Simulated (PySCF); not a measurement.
Species: C₂H₁₀GeOSi₂.
Structure used (PBE0-D3(BJ)/def2-SVP), in Å, numbered top down from 1:
```xyz
16
C2H10GeOSi2 angstrom
C     -2.311   -1.099   -0.047
C     -0.861   -1.124    0.355
O     -0.450   -1.819    1.256
Si     0.415    0.022   -0.581
Si    -0.077    2.260   -0.074
Ge     2.540   -0.660    0.240
H     -2.410   -1.367   -1.111
H     -2.712   -0.078    0.060
H     -2.889   -1.797    0.575
H      0.273   -0.166   -2.062
H     -1.462    2.600   -0.528
H      0.004    2.463    1.405
H      0.890    3.182   -0.746
H      2.726   -2.173    0.034
H      3.667    0.086   -0.501
H      2.638   -0.329    1.738
```

Computed with PySCF at PBE0/pcSseg-1 and B3LYP/def2-SVPD, non-relativistic, on one gas-phase PBE0-D3(BJ)/def2-SVP geometry that isn't relaxed in the solvent. The solvent is an IEF-PCM continuum (van der Waals radii × 1.2). Specific hydrogen bonds and non-electrostatic terms are outside this model. Spin–orbit coupling is left out although an atom past zinc is present.

Gas phase at PBE0/pcSseg-1: HOMO -6.98 eV, LUMO -1.30 eV, dipole 2.37 D.

Task: What does the continuum do to the energy, the frontier levels and the dipole at PBE0/pcSseg-1 in benzene and acetone?

Result: 
| solvent | ε | E(solvent) − E(gas) (kcal/mol) | polarisation term (kcal/mol) | distortion of the solute (kcal/mol) | HOMO (eV) | LUMO (eV) | dipole (D) |
| --- | --- | --- | --- | --- | --- | --- | --- |
| benzene | 2.271 | -1.71 | -1.86 | 0.15 | -6.93 | -1.23 | 2.79 |
| acetone | 20.49 | -3.75 | -4.56 | 0.81 | -6.94 | -1.19 | 3.39 |

Polarisation term: ½ Σ q·V over the induced surface charges. Distortion: the rise of the solute's own energy as its density leaves the gas-phase optimum. From benzene to acetone the lowering changes by a factor 2.19, Onsager's factor (ε − 1)/(2ε + 1) by 2.02 and ε itself by 9.0.

Task: Which radius a makes the point-dipole formula ΔE = −[(ε − 1)/(2ε + 1)]·μ²/a³ give the value in acetone, with the gas-phase dipole?

Result: μ = 0.931 au and |ΔE| = 0.00598 Eh give a = 2.15 Å; the farthest nucleus lies 3.70 Å from the centroid of the nuclei, so such a sphere wouldn't even hold the nuclei. The formula assumes a rigid point dipole at the centre of a sphere.

Task: Give the dipole vector in the frame of the coordinates (D, pointing from negative to positive charge), gas and acetone.

Result: Gas (-1.29, 1.10, -1.65), solvent (-1.78, 1.65, -2.37). Its length changes by +43 % and its direction by 2°.

Task: Which Hirshfeld charges (PBE0/pcSseg-1) respond most in acetone (means over atoms taken as equivalent)?

Result: 
```tsv
atoms	environment	gas (e)	solvent (e)	change
O3	carbonyl oxygen	-0.214	-0.252	-0.038
Si4	SiH silicon	+0.156	+0.166	+0.010
Si5	SiH3 silicon	+0.208	+0.214	+0.006
C2	carbonyl carbon	+0.089	+0.095	+0.006
H7/H8/H9	methyl hydrogen	+0.054	+0.061	+0.007
H10	Si–H hydrogen	-0.074	-0.068	+0.006
Ge6	germanium bonded to Si and 3 H	+0.200	+0.194	-0.006
C1	methyl carbon next to a carbonyl	-0.122	-0.119	+0.003
H14/H15/H16	Ge–H hydrogen	-0.065	-0.068	-0.003
H11/H12/H13	Si–H hydrogen	-0.070	-0.070	0.000
```

Task: Which Mayer bond orders change most in acetone?

Result: 
```
   bond  length (Å)    gas  solvent  change
  C2–O3       1.210  1.954    1.913  -0.041
  C1–C2       1.505  0.982    1.002  +0.020
  C1–H7       1.102  0.940    0.932  -0.008
Si4–Ge6       2.377  0.907    0.900  -0.007
  C1–H8       1.103  0.939    0.932  -0.007
Si4–H10       1.500  0.925    0.929  +0.004
Si5–H11       1.497  0.922    0.926  +0.004
Ge6–H15       1.542  0.943    0.946  +0.003
```

Task: How do the nuclear quadrupole coupling constants eQVzz/h respond in acetone?

Result: 
| nucleus | Q (barn) | gas (MHz) | solvent (MHz) | η gas | η solvent |
| --- | --- | --- | --- | --- | --- |
| 17O at O3 | -0.0256 | 12.16 | 11.83 | 0.57 | 0.50 |
| 73Ge at Ge6 | -0.196 | -9.92 | -6.13 | 0.55 | 0.53 |

Gas phase at B3LYP/def2-SVPD: HOMO -6.78 eV, LUMO -1.63 eV, dipole 2.46 D.

Task: What does the continuum do to the energy, the frontier levels and the dipole at B3LYP/def2-SVPD in acetone?

Result: 
```json
{"solvent": "acetone", "ε": "20.49", "E(solvent) − E(gas) (kcal/mol)": "-3.98", "polarisation term (kcal/mol)": "-4.94", "distortion of the solute (kcal/mol)": "0.96", "HOMO (eV)": "-6.75", "LUMO (eV)": "-1.53", "dipole (D)": "3.56"}
```

Task: How does the static polarisability (B3LYP/def2-SVPD, frozen core, with the continuum's full static response) change?

Result: 
```json
{"medium": "gas", "isotropic (au)": "124.9", "principal values (au)": "102.9, 130.1, 141.7", "⟨r²⟩ of the electrons (bohr²)": "1729.9"}
{"medium": "acetone", "isotropic (au)": "173.6", "principal values (au)": "149.3, 177.0, 194.4", "⟨r²⟩ of the electrons (bohr²)": "1729.9"}
```

The isotropic value in acetone is 1.39 times the gas-phase one; no cavity-field correction is applied. ⟨r²⟩ is taken about the centre of nuclear charge.

On Intel Xeon at 2.50 GHz, one thread, shared host, this took 95 s and 1.1 GiB of memory at its peak. This is the whole shielding run at PBE0/pcSseg-1 in acetone, SCF included.
